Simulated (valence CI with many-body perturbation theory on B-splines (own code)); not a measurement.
E1 transitions of Lv³⁴⁺

Method: valence CI with perturbative core correlation (CI+MBPT): four valence electrons over a frozen Dirac-Fock core [Xe] 4f14 5d10, a basis of 7 s, 7 p, 7 d, 7 f, 4 g, 2 h functions for each j, with the one-electron correlation potential Σ1, the two-electron term Σ2, the three-electron term Σ3, Breit, model QED; selected CI, second order for the rest, scaled by the run's own slope (own B-spline code, finite nucleus).

No measured spectrum was set against this ion. As an estimate, large intervals hold to a few tenths of a per cent, small ones and those within an open d or f shell to about a per cent. The start configuration was taken from a lighter ion of the sequence.

Lines 151 to 200 of 563 in falling wavelength, among levels below 489720 cm⁻¹, chosen from the strongest by gf and those to the six lowest levels. Wavelengths and rates use the calculated energies. Electric multipoles are in the length gauge, E1 and E2 with the static RPA response of the core. Weak lines are less certain than strong ones. Lines between different terms over intervals too small for the method are left out, as are lines whose strength nearly cancels. Where a level lies close to another of its J and parity, the split of strength between their lines is uncertain. The highest levels of a list are the least certain.

Levels are named by their leading jj configuration (3d3/2^4 stands for four electrons in 3d with j = 3/2), which in mixed levels can hold well under half, so a name can repeat and another be missing. Letters in brackets count levels of one name in rising energy.

```
λ vac (Å)                       Upper                       Lower   A (s⁻¹)  S (a.u.)
    725.9  (5f5/2 5f7/2^2 6s) J=3 [b]   (5f5/2^2 5f7/2^2) J=4 [e]  9.54e+04  1.26e-04
    725.4  (5f5/2 5f7/2^2 6s) J=3 [b]   (5f5/2^2 5f7/2^2) J=3 [c]  1.01e+05  1.33e-04
    722.6  (5f5/2 5f7/2^2 6s) J=4 [b]   (5f5/2^2 5f7/2^2) J=4 [d]  7.24e+04  1.21e-04
    722.1  (5f5/2 5f7/2^2 6s) J=3 [c]   (5f5/2^2 5f7/2^2) J=3 [e]  4.92e+04  6.40e-05
    717.6  (5f5/2 5f7/2^2 6s) J=6 [b]   (5f5/2^2 5f7/2^2) J=6 [c]  3.09e+04  7.33e-05
    717.0        (5f7/2^3 6s) J=5 [a]     (5f5/2 5f7/2^3) J=5 [b]  2.80e+04  5.60e-05
    715.5  (5f5/2 5f7/2^2 6s) J=5 [a]   (5f5/2^2 5f7/2^2) J=6 [b]  3.45e+04  6.87e-05
    710.5  (5f5/2 5f7/2^2 6s) J=4 [a]   (5f5/2^2 5f7/2^2) J=4 [c]  8.12e+04  1.29e-04
    709.2            (5f7/2^3 6s) J=6     (5f5/2 5f7/2^3) J=6 [c]  6.41e+04  1.47e-04
    708.6  (5f5/2^2 5f7/2 6s) J=4 [c]     (5f5/2^3 5f7/2) J=4 [b]  3.78e+04  5.98e-05
    707.5  (5f5/2^2 5f7/2 6s) J=4 [d]     (5f5/2^3 5f7/2) J=5 [c]  2.36e+05  3.71e-04
    704.2        (5f7/2^3 6s) J=5 [a]     (5f5/2 5f7/2^3) J=4 [b]  7.41e+04  1.40e-04
    701.6  (5f5/2 5f7/2^2 6s) J=2 [d]   (5f5/2^2 5f7/2^2) J=3 [e]  8.15e+04  6.95e-05
    701.5      (5f5/2 5f7/2^2 6s) J=9   (5f5/2^2 5f7/2^2) J=8 [c]  3.04e+05  9.84e-04
    699.9  (5f5/2 5f7/2^2 6s) J=5 [c]   (5f5/2^2 5f7/2^2) J=5 [c]  9.81e+04  1.83e-04
    697.3            (5f5/2^3 6s) J=4               (5f5/2^4) J=4  3.08e+04  4.63e-05
    695.1  (5f5/2 5f7/2^2 6s) J=2 [b]   (5f5/2^2 5f7/2^2) J=3 [c]  1.15e+05  9.57e-05
    690.4      (5f5/2 5f7/2 6s^2) J=6  (5f5/2 5f7/2^2 6s) J=7 [a]  2.50e+04  5.28e-05
    689.6            (5f7/2^3 6s) J=6     (5f5/2 5f7/2^3) J=6 [b]  6.50e+04  1.37e-04
    687.8  (5f5/2 5f7/2^2 6s) J=4 [c]   (5f5/2^2 5f7/2^2) J=5 [d]  9.15e+04  1.32e-04
    684.9            (5f7/2^3 6s) J=4     (5f5/2 5f7/2^3) J=5 [c]  4.12e+05  5.88e-04
    684.3  (5f5/2^2 5f7/2 6s) J=5 [a]     (5f5/2^3 5f7/2) J=4 [a]  2.89e+03  5.02e-06
    684.2  (5f5/2 5f7/2^2 6s) J=5 [b]   (5f5/2^2 5f7/2^2) J=6 [c]  9.05e+04  1.57e-04
    682.9  (5f5/2 5f7/2^2 6s) J=5 [c]   (5f5/2^2 5f7/2^2) J=4 [d]  3.53e+04  6.10e-05
    682.8  (5f5/2^2 5f7/2 6s) J=3 [c]     (5f5/2^3 5f7/2) J=4 [b]  3.42e+05  3.76e-04
    680.8  (5f5/2 5f7/2^2 6s) J=6 [c]   (5f5/2^2 5f7/2^2) J=5 [c]  1.40e+05  2.83e-04
    677.5  (5f5/2 5f7/2^2 6s) J=6 [b]   (5f5/2^2 5f7/2^2) J=6 [b]  8.98e+04  1.79e-04
    675.8            (5f7/2^3 6s) J=7     (5f5/2 5f7/2^3) J=7 [b]  7.76e+04  1.77e-04
    674.2            (5f7/2^3 6s) J=6     (5f5/2 5f7/2^3) J=5 [b]  1.11e+05  2.18e-04
    674.1  (5f5/2 5f7/2^2 6s) J=3 [a]   (5f5/2^2 5f7/2^2) J=4 [c]  7.80e+04  8.26e-05
    673.7  (5f5/2^2 5f7/2 6s) J=5 [d]     (5f5/2^3 5f7/2) J=4 [c]  6.64e+04  1.10e-04
    671.8  (5f5/2 5f7/2^2 6s) J=3 [b]   (5f5/2^2 5f7/2^2) J=4 [d]  8.09e+04  8.47e-05
    668.9  (5f5/2^2 5f7/2 6s) J=2 [a]     (5f5/2^3 5f7/2) J=3 [b]  9.70e+04  7.17e-05
    668.0        (5f7/2^3 6s) J=5 [a]   (5f5/2^2 5f7/2^2) J=4 [h]  4.12e+04  6.67e-05
    667.5  (5f5/2 5f7/2^2 6s) J=3 [d]   (5f5/2^2 5f7/2^2) J=4 [f]  1.64e+05  1.68e-04
    666.5  (5f5/2 5f7/2^2 6s) J=8 [a]       (5f5/2^2 5f7/2^2) J=9  2.66e+04  6.61e-05
    665.6  (5f5/2 5f7/2^2 6s) J=3 [e]   (5f5/2^2 5f7/2^2) J=4 [g]  2.52e+05  2.57e-04
    664.8  (5f5/2^2 5f7/2 6s) J=3 [a]     (5f5/2^3 5f7/2) J=3 [b]  9.63e+04  9.78e-05
    664.1  (5f5/2 5f7/2^2 6s) J=4 [c]   (5f5/2^2 5f7/2^2) J=5 [c]  3.46e+05  4.50e-04
    657.7      (5f5/2 5f7/2 6s^2) J=5  (5f5/2^2 5f7/2 6s) J=5 [c]  8.74e+04  1.35e-04
    654.4  (5f5/2 5f7/2^2 6s) J=8 [b]   (5f5/2^2 5f7/2^2) J=8 [c]  3.93e+05  9.25e-04
    654.2      (5f5/2 5f7/2 6s^2) J=5  (5f5/2^2 5f7/2 6s) J=6 [c]  1.31e+05  1.99e-04
    652.1  (5f5/2^2 5f7/2 6s) J=4 [d]     (5f5/2^3 5f7/2) J=4 [c]  1.70e+05  2.09e-04
    651.0  (5f5/2 5f7/2^2 6s) J=5 [c]   (5f5/2^2 5f7/2^2) J=6 [c]  1.11e+05  1.66e-04
    650.4            (5f7/2^3 6s) J=4     (5f5/2 5f7/2^3) J=4 [b]  4.76e+04  5.81e-05
    648.9  (5f5/2 5f7/2^2 6s) J=4 [c]   (5f5/2^2 5f7/2^2) J=4 [d]  8.79e+04  1.07e-04
    648.0            (5f5/2^3 6s) J=1               (5f5/2^4) J=2  7.37e+05  2.97e-04
    647.7  (5f5/2 5f7/2^2 6s) J=5 [b]   (5f5/2^2 5f7/2^2) J=6 [b]  1.26e+05  1.86e-04
    643.5  (5f5/2 5f7/2^2 6s) J=5 [e]   (5f5/2^2 5f7/2^2) J=5 [e]  7.41e+04  1.07e-04
    643.2        (5f7/2^3 6s) J=5 [b]     (5f5/2 5f7/2^3) J=6 [c]  1.88e+05  2.72e-04
```

Timing: the calculation behind this took 3.5 min of wall time on one thread of Intel Xeon at 2.3 GHz. The host was shared with other jobs.
